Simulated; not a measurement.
Reactions of C₂H₅FSeSi (`C=C(F)[SiH2][SeH]`).

Isolated molecules relaxed with PBE0-D4/def2-TZVP; ΔE leaves out vibrations. CCSD(T)/CBS adds triple-zeta CCSD(T) − MP2 to the extrapolated MP2 energy (def2 sets, frozen cores). This one scheme is used for every species. DFT in def2-TZVPP. def2 core potentials past Kr. For In, Se outer-core shells are correlated without core-valence functions, which leaves a few kJ/mol of doubt a bond. Scalar relativity is left out up to krypton. One conformer a species, not always the lowest.

```json
{"reaction": "`C=C(F)[SiH2][SeH]` + NH₃ → `C=C(F)[SiH2]N` + H₂Se", "PBE-D4 (kcal/mol)": "4.8", "PBE0-D4 (kcal/mol)": "4.4"}
{"reaction": "`C=C(F)[SiH2][SeH]` + `C1C[SiH2]1` → `[SeH]C1C[SiH2]1` + `C=C(F)[SiH3]`", "PBE-D4 (kcal/mol)": "25.1", "PBE0-D4 (kcal/mol)": "25.9"}
{"reaction": "`C=C(F)[SiH2][SeH]` + `C[SiH3]` → `[SiH3]C[SeH]` + `C=C(F)[SiH3]`", "PBE-D4 (kcal/mol)": "27.4", "PBE0-D4 (kcal/mol)": "28.2"}
{"reaction": "`C=C(F)[SiH2][SeH]` + `C[CH2][AlH2]` → `C=C(F)[SiH2][AlH2]` + `CC[SeH]`", "PBE-D4 (kcal/mol)": "18.5", "PBE0-D4 (kcal/mol)": "19.6"}
{"reaction": "`C=C(F)[SiH2][SeH]` → `C=C([SeH])[SiH2]F`", "PBE-D4 (kcal/mol)": "-23.6", "PBE0-D4 (kcal/mol)": "-24.4"}
{"reaction": "`C=C(F)[SiH2][SeH]` + H₂ → `C=C(F)[SiH3]` + H₂Se", "PBE-D4 (kcal/mol)": "11.6", "PBE0-D4 (kcal/mol)": "11.0"}
{"reaction": "`C=C(F)[SiH2][SeH]` + H₂O → `C=C(F)[SiH2]O` + H₂Se", "PBE-D4 (kcal/mol)": "-4.0", "PBE0-D4 (kcal/mol)": "-4.4"}
{"reaction": "`C=C(F)[SiH2][SeH]` + CH₃NH₂ → `C=C(F)NC` + `[SiH3][SeH]`", "PBE-D4 (kcal/mol)": "2.2", "PBE0-D4 (kcal/mol)": "1.8"}
{"reaction": "`C=C(F)[SiH2][SeH]` + `O[PH][InH2]` → `OP[SiH2][SeH]` + `C=[C](F)[InH2]`", "PBE-D4 (kcal/mol)": "8.1", "PBE0-D4 (kcal/mol)": "8.4"}
{"reaction": "`C=C(F)[SiH2][SeH]` + `N[SiH2][AlH2]` → `N[SiH2][SeH]` + `C=C(F)[SiH2][AlH2]`", "PBE-D4 (kcal/mol)": "-4.8", "PBE0-D4 (kcal/mol)": "-4.6"}
```

Give the CCSD(T)/CBS values in the same order. (Estimate.)

Computed: 3.3, 24.7, 27.1, 20.7, -28.7, 10.9, -5.6, 4.6, 8.0, -4.7 kcal/mol.

Largest T1 diagnostic: 0.015, for `O[PH][InH2]`.

Wall-clock times of runs on species here (2 to 11 atoms): PBE-D4/def2-TZVPP single point (24 runs), 0.1 to 3.4 s each; PBE0-D4/def2-TZVPP single point (24 runs), 0.05 to 4 s each; PBE0-D4/def2-TZVP relaxation (24 runs), 0.15 s to 2.4 min each; CCSD(T)/def2-TZVPP single point (24 runs), 0.1 s to 4.4 min each; PBE0-D4/def2-TZVP vibrational analysis (18 runs), 0.15 s to 2.5 min each. They ran on 2 to 4 threads of various AMD EPYC, Arm Neoverse and Intel Xeon processors (where recorded). Some hosts were shared with other jobs. The program was a development build.
